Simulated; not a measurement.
All-electron atom: Cn in [Rn] 5f14 6d10 7s2 (a chosen configuration; the ground configuration is not known). All-electron calculation, scalar-relativistic Kohn-Sham, OLYP, spin-polarised, spherical densities, finite nucleus; Fermi nuclear charge, rms radius 6.07 fm (estimated from 0.836 A^(1/3) + 0.57 fm). Program: a radial shooting solver on a logarithmic mesh with Libxc functionals.

Local quantities along the radius. ELF = 1/(1 + alpha^2) is the electron localisation function; alpha = (tau - tau_W)/tau_unif compares the Pauli kinetic energy density with that of the uniform gas (summed over spins); -r V(r) is the screened charge that the Kohn-Sham potential of spin up presents (atomic units); 4 pi r^2 rho is in e/bohr. tau is taken from the large components.

r (bohr)	ELF	alpha	-r V(r)	4 pi r^2 rho
0.0009719	1.000	0.01745	111.1	66.33
0.001328	0.999	0.02336	110.8	88.26
0.001814	0.999	0.03304	110.3	113.6
0.002478	0.997	0.05019	109.7	140.0
0.003386	0.993	0.08353	108.9	162.9
0.004625	0.976	0.1554	107.9	176.1
0.006319	0.904	0.3251	106.5	174.5
0.008564	0.668	0.7047	104.8	160.4
0.0117	0.376	1.290	102.5	147.9
0.01598	0.375	1.291	99.65	160.1
0.02184	0.626	0.7733	96.09	202.2
0.02983	0.756	0.5685	91.65	234.6
0.04075	0.591	0.8318	86.25	213.6
0.05568	0.348	1.370	79.82	185.6
0.07606	0.578	0.8540	72.40	219.5
0.1039	0.668	0.7044	64.04	223.1
0.1408	0.355	1.347	55.17	164.3
0.1924	0.575	0.8606	45.77	177.1
0.2628	0.662	0.7139	36.57	152.3
0.3591	0.293	1.555	27.98	79.01
0.4906	0.614	0.7930	20.29	76.47
0.6702	0.555	0.8949	13.65	55.71
0.9156	0.441	1.126	8.611	30.15
1.251	0.549	0.9069	5.106	17.86
1.709	0.525	0.9509	2.829	9.357
2.316	0.465	1.072	1.565	4.066
3.164	0.312	1.486	0.7802	1.197
4.322	0.100	3.003	0.5556	0.2184
5.905	0.010	9.871	0.5051	0.02149
8.067	0.000	70.88	0.2111	0.0007488

On this mesh the ELF has minima near r = 0.014, 0.056, 0.14, 0.36, 0.92 bohr, which separate the shells, and maxima near 0.030 (0.76), 0.089 (0.68), 0.23 (0.70), 0.57 (0.64), 1.5 (0.55).

Timing: the calculation behind this took 0.49 s on one thread (processor not recorded).
